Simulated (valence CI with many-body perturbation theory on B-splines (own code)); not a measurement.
**Level structure of Bk58+**

Calculated by relativistic CI+MBPT: three valence electrons over a frozen Dirac-Fock core [Kr], radial functions for each j: 7 s, 7 p, 8 d, 6 f, 4 g, 1 h, with the one-electron correlation potential Σ1, the two-electron term Σ2, the three-electron term Σ3, Breit, model QED; selected CI, second order for the rest, scaled by the run's own slope (own B-spline code, finite nucleus).

The last digits are not significant, and no measured levels were compared; by estimate large intervals hold to a few tenths of a per cent, small ones and those within an open d or f shell to about a per cent. The list stops below the first excitations out of the core. Only levels of the ground parity were solved; by the run's estimate the other parity begins above the list, which can be wrong where configurations are misplaced.

Levels 1 to 16 of 16, with energies above the lowest level, (4d3/2^3) J=3/2. "Leading %" is the weight of the configuration and term that name the level; weights of strongly mixed levels are sums over their largest components and can fall short. In the jj column 3d3/2^4 stands for four electrons in 3d with j = 3/2.

```tsv
No.	Configuration	Term	J	E (eV)	Leading %	Second component	g	Leading jj
1	4d3	2D	3/2	0.00	42	39 % 4d3 4F	0.754	4d3/2^3 (100 %)
2	4d3	4F	5/2	72.35	79	19 % 4d3 2D	1.060	4d3/2^2 4d5/2 (100 %)
3	4d3	4P	3/2	75.44	38	34 % 4d3 4F	1.153	4d3/2^2 4d5/2 (100 %)
4	4d3	2H	9/2	78.35	50	40 % 4d3 2G	1.023	4d3/2^2 4d5/2 (100 %)
5	4d3	2G	7/2	78.60	51	26 % 4d3 4F	1.030	4d3/2^2 4d5/2 (99 %)
6	4d3	4P	1/2	78.69	56	44 % 4d3 2P	1.775	4d3/2^2 4d5/2 (100 %)
7	4d3	2D	5/2	92.48	51	25 % 4d3 2F	1.202	4d3/2^2 4d5/2 (99 %)
8	4d3	4F	7/2	149.67	72	26 % 4d3 2G	1.138	4d3/2 4d5/2^2 (100 %)
9	4d3	4F	9/2	152.83	48	40 % 4d3 2H	1.128	4d3/2 4d5/2^2 (99 %)
10	4d3	4P	3/2	155.18	40	36 % 4d3 2D	1.094	4d3/2 4d5/2^2 (100 %)
11	4d3	2P	1/2	156.98	56	44 % 4d3 4P	1.545	4d3/2 4d5/2^2 (100 %)
12	4d3	4P	5/2	157.09	48	31 % 4d3 2D	1.333	4d3/2 4d5/2^2 (99 %)
13	4d3	2H	11/2	158.23	100		1.082	4d3/2 4d5/2^2 (100 %)
14	4d3	2F	7/2	162.94	74	24 % 4d3 2G	1.075	4d3/2 4d5/2^2 (100 %)
15	4d3	2F	5/2	163.13	45	42 % 4d3 2D	1.071	4d3/2 4d5/2^2 (99 %)
16	4d3	2D	3/2	174.77	85	11 % 4d3 2P	0.849	4d3/2 4d5/2^2 (99 %)
```

The ionisation energy to 4d2 3F_2 of the next ion comes out as 3711.5 eV (NIST: 3709 ± 6 eV (theoretical)). All 16 levels together are meant to be complete up to 199.03 eV.

The run behind this took 57 s (wall time) on one thread of Arm Neoverse N1. The host was shared with other jobs, which can slow a run.
